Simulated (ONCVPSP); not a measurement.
**LDA (Perdew-Wang 92) ONCV dataset for copper (Cu), scalar-relativistic all-electron reference.**

Input for ONCVPSP 4.0.1:

```
# ATOM AND REFERENCE CONFIGURATION
# atsym  z   nc   nv     iexc    psfile
  Cu 29.00    3    4  -001012      upf
#
#   n    l    f
    1    0    2.00
    2    0    2.00
    2    1    6.00
    3    0    2.00
    3    1    6.00
    3    2   10.00
    4    0    0.75
#
# PSEUDOPOTENTIAL AND OPTIMIZATION
# lmax
    2
#
#   l,   rc,      ep,       ncon, nbas, qcut
    0    1.30    0.00    4    7    9.10
    1    1.00    0.00    4    7   11.00
    2    0.80    0.00    3    8   17.60
#
# LOCAL POTENTIAL
# lloc, lpopt,  rc(5),   dvloc0
    4    5    0.60    0.00
#
# VANDERBILT-KLEINMAN-BYLANDER PROJECTORs
# l, nproj, debl
    0    2    1.80
    1    2    2.60
    2    2    3.40
#
# MODEL CORE CHARGE
# icmod, fcfact, rcfact
    1    0.75    0.00
#
# LOG DERIVATIVE ANALYSIS
# epsh1, epsh2, depsh
   -6.00    5.00    0.04
#
# OUTPUT GRID
# rlmax, drl
    6.00    0.01
#
# TEST CONFIGURATIONS
# ncnf
    4
# nvcnf
#   n    l    f
    4
    3    0    2.00
    3    1    6.00
    3    2   10.00
    4    0    1.00
#
    4
    3    0    2.00
    3    1    6.00
    3    2   10.00
    4    0    0.00
#
    4
    3    0    2.00
    3    1    6.00
    3    2    9.00
    4    0    0.00
#
    4
    3    0    2.00
    3    1    6.00
    3    2    9.00
    4    0    2.00
#
```

Command:

```bash
oncvpsp.x < Cu.dat > Cu.out
```

Resulting log (shortened: citation, most of the input echo, consistency checks and plot data are left out):

```
ONCVPSP  (Optimized Norm-Conservinng Vanderbilt PSeudopotential)
scalar-relativistic version 4.0.1

#   n    l    f        energy (Ha)
    1    0    2.00    -3.2469370E+02
    2    0    2.00    -3.9040476E+01
    2    1    6.00    -3.3749960E+01
    3    0    2.00    -4.2687192E+00
    3    1    6.00    -2.7211562E+00
    3    2   10.00    -2.6963960E-01
    4    0    0.75    -2.4202608E-01

Reference configufation results
  iterations    30
  all-electron total energy (Ha)   -1.65221100D+03

Begin loop to  construct optimized pseudo wave functions
and semi-local pseudopoentials for all angular momenta

Calculating optimized projector #   1

 for l=   0

    Fraction of norm inside rc  0.968175
    Optimizing pswf for qcut=   9.08 a_B^-1,  ecut=  41.26 Ha
    Residual kinetic energy error=  3.24D-06 Ha

    Energy error per electron        Cutoff
         Ha          eV             Ha
         0.01000     0.27211       12.27
         0.00100     0.02721       22.76
         0.00010     0.00272       32.65
         0.00001     0.00027       38.22

Calculating optimized projector #   2

 for l=   0

    Fraction of norm inside rc  0.046625
    Optimizing pswf for qcut=   9.08 a_B^-1,  ecut=  41.26 Ha
    Residual kinetic energy error=  6.68D-06 Ha

    Energy error per electron        Cutoff
         Ha          eV             Ha
         0.01000     0.27211        8.80
         0.00100     0.02721       14.73
         0.00010     0.00272       32.40
         0.00001     0.00027       39.83

WARNING wellstate: negative energy specified for n= 4 l=  1
WARNING scattering state with energy  0.25000000
WARNING will be used for the first projector

   Wellstate for l =  1  n =  4
     eigenvalue =   0.2500
     asymptotic potential =   0.7500
     half-point radius =  2.9817

Calculating optimized projector #   1

 for l=   1

    Fraction of norm inside rc  0.814177
    Optimizing pswf for qcut=  10.98 a_B^-1,  ecut=  60.33 Ha
    Residual kinetic energy error=  7.38D-06 Ha

    Energy error per electron        Cutoff
         Ha          eV             Ha
         0.01000     0.27211       36.08
         0.00100     0.02721       45.45
         0.00010     0.00272       52.99
         0.00001     0.00027       59.48

Calculating optimized projector #   2

 for l=   1

    Fraction of norm inside rc  0.040098
    Optimizing pswf for qcut=  10.98 a_B^-1,  ecut=  60.33 Ha
    Residual kinetic energy error=  1.48D-06 Ha

    Energy error per electron        Cutoff
         Ha          eV             Ha
         0.01000     0.27211       26.60
         0.00100     0.02721       37.06
         0.00010     0.00272       46.28
         0.00001     0.00027       53.58

   Wellstate for l =  2  n =  5
     eigenvalue =   3.1304
     asymptotic potential =   3.6304
     half-point radius =  2.6800

Calculating optimized projector #   1

 for l=   2

    Fraction of norm inside rc  0.452704
    Optimizing pswf for qcut=  17.61 a_B^-1,  ecut= 155.13 Ha
    Residual kinetic energy error=  1.63D-05 Ha

    Energy error per electron        Cutoff
         Ha          eV             Ha
         0.01000     0.27211      102.93
         0.00100     0.02721      123.61
         0.00010     0.00272      139.35
         0.00001     0.00027      256.43

Calculating optimized projector #   2

 for l=   2

    Fraction of norm inside rc  0.053896
    Optimizing pswf for qcut=  17.61 a_B^-1,  ecut= 155.13 Ha
    Residual kinetic energy error=  5.71D-06 Ha

    Energy error per electron        Cutoff
         Ha          eV             Ha
         0.01000     0.27211       93.07
         0.00100     0.02721      117.60
         0.00010     0.00272      136.09
         0.00001     0.00027      151.43

Construct Vanderbilt / Kleinmman-Bylander projectors

B matrix Hermiticity error, ll=   0
   1   2    4.4020E-04

  Orthonormal projector coefficients  2.3820E+01  2.7690E+00

B matrix Hermiticity error, ll=   1
   1   2    3.8280E-04

  Orthonormal projector coefficients  1.4989E+01  1.9056E+00

B matrix Hermiticity error, ll=   2
   1   2   -4.1415E-04

  Orthonormal projector coefficients -1.2425E+01 -3.4235E+00

Model core correction analysis
  based on d2Exc/dn_idn_j

d2excae - all-electron derivatives

   -4.093254D-02   -3.821064D-02   -2.693630D-02   -1.449368D-03
   -3.821075D-02   -3.656639D-02   -2.604528D-02   -1.421033D-03
   -2.693658D-02   -2.604547D-02   -2.092692D-02   -1.198707D-03
   -1.449393D-03   -1.421053D-03   -1.198720D-03   -1.405250D-04

d2excps - pseudofunction derivatives with no core correction

   -4.831073D-02   -4.074777D-02   -3.080316D-02   -1.953199D-03
   -4.074814D-02   -3.909962D-02   -2.969082D-02   -1.533318D-03
   -3.080357D-02   -2.969102D-02   -2.329672D-02   -1.356401D-03
   -1.953344D-03   -1.533341D-03   -1.356417D-03   -1.696067D-04

rms 2nd derivative error    2.919932E-03

Polynomial model core charge

d2excps - pseudofunction derivatives with core correction

   -3.747287D-02   -3.622646D-02   -2.745578D-02   -1.364813D-03
   -3.622642D-02   -3.655222D-02   -2.766920D-02   -1.297285D-03
   -2.745593D-02   -2.766938D-02   -2.165900D-02   -1.183183D-03
   -1.364829D-03   -1.297301D-03   -1.183196D-03   -1.374747D-04

rms 2nd derivative error    1.280604E-03

Pseudoatom total energy -197.940520

Diagnostic tests using Vanderbilt-Kleinman-Bylander pseudopotentials
  1 or more projectors used as specified by nproj input data

   l    rcore       rmatch      e in        delta e   norm test  slope test

   0   1.3049077   1.3445275  -4.2687192   0.0000068   1.0002364   1.0002116
   0   1.3049077   1.3445275  -0.2420261   0.0000042   1.0000364   1.0000288

   1   1.0029254   1.0333764  -2.7211562  -0.0000142   1.0002030   1.0002359
   1   1.0029254   1.0333764   0.2500000   0.0000468   1.0004585   1.0004585

   2   0.8037914   0.8281963  -0.2696396  -0.0000405   1.0001187   0.9999521
   2   0.8037914   0.8281963   3.1303604  -0.0000685   1.0005043   1.0005043

 Testing for bound ghosts
   n   l    E NL Schr. Eq   E Basis Diag.   E Cutoff

   1   0       -4.268712       -4.268707    111.87
   2   0       -0.242022       -0.113025    111.87

   2   1       -2.721170       -2.720832    221.56

   3   2       -0.269680       -0.200075    532.09

 Testing for highly-localized positive-energy ghosts
       l    <radius>/rc     E Basis Diag.   E Cutoff

Test configuration 0

   n   l     f        eae           eps        diff
   1   0  2.0000 -324.69369695
   2   0  2.0000  -39.04047557
   2   1  6.0000  -33.74996006
   3   0  2.0000   -4.26871922   -4.26871243    6.79D-06
   3   1  6.0000   -2.72115623   -2.72117045   -1.42D-05
   3   2 10.0000   -0.26963960   -0.26968014   -4.05D-05
   4   0  0.7500   -0.24202608   -0.24202183    4.25D-06

    Total energies and differences
      AE_ref= -1.65221100D+03  AE_tst= -1.65221100D+03  dif=  0.00D+00
      PS_ref= -1.97940520D+02  PS_tst= -1.97940520D+02  dif=  7.11D-13
      PSP excitation error= -7.11D-13

Test configuration 1

psatom: WARNING lschvkbb convergence error n,l,iter=   3   2  33
ea(ii),et,emin,emax -2.362950E-01 -2.126655E-01 -2.126655E-01 -2.126655E-01
run_config: WARNING for fully non-local PS atom, stg. 1
 WARNING no output for configuration 2

Test configuration 2

   n   l     f        eae           eps        diff
   1   0  2.0000 -324.93950587
   2   0  2.0000  -39.27851046
   2   1  6.0000  -33.98869132
   3   0  2.0000   -4.51415194   -4.51361754    5.34D-04
   3   1  6.0000   -2.96742625   -2.96714926    2.77D-04
   3   2 10.0000   -0.51474213   -0.51480245   -6.03D-05

    Total energies and differences
      AE_ref= -1.65221100D+03  AE_tst= -1.65195377D+03  dif=  2.57D-01
      PS_ref= -1.97940520D+02  PS_tst= -1.97683304D+02  dif=  2.57D-01
      PSP excitation error=  1.31D-05

Test configuration 3

   n   l     f        eae           eps        diff
   1   0  2.0000 -325.56606652
   2   0  2.0000  -39.91728589
   2   1  6.0000  -34.62600406
   3   0  2.0000   -5.13741963   -5.13805057   -6.31D-04
   3   1  6.0000   -3.58579148   -3.58604327   -2.52D-04
   3   2  9.0000   -1.10195248   -1.10207256   -1.20D-04

    Total energies and differences
      AE_ref= -1.65221100D+03  AE_tst= -1.65115671D+03  dif=  1.05D+00
      PS_ref= -1.97940520D+02  PS_tst= -1.96886079D+02  dif=  1.05D+00
      PSP excitation error= -1.45D-04

Test configuration 4

   n   l     f        eae           eps        diff
   1   0  2.0000 -324.81129017
   2   0  2.0000  -39.18129372
   2   1  6.0000  -33.88838731
   3   0  2.0000   -4.38840659   -4.38969584   -1.29D-03
   3   1  6.0000   -2.83605726   -2.83677822   -7.21D-04
   3   2  9.0000   -0.35991576   -0.35977881    1.37D-04
   4   0  2.0000   -0.22200894   -0.22207725   -6.83D-05

    Total energies and differences
      AE_ref= -1.65221100D+03  AE_tst= -1.65218958D+03  dif=  2.14D-02
      PS_ref= -1.97940520D+02  PS_tst= -1.97919183D+02  dif=  2.13D-02
      PSP excitation error=  8.33D-05
```

The run took about 2.8 s on one core of a shared server CPU.
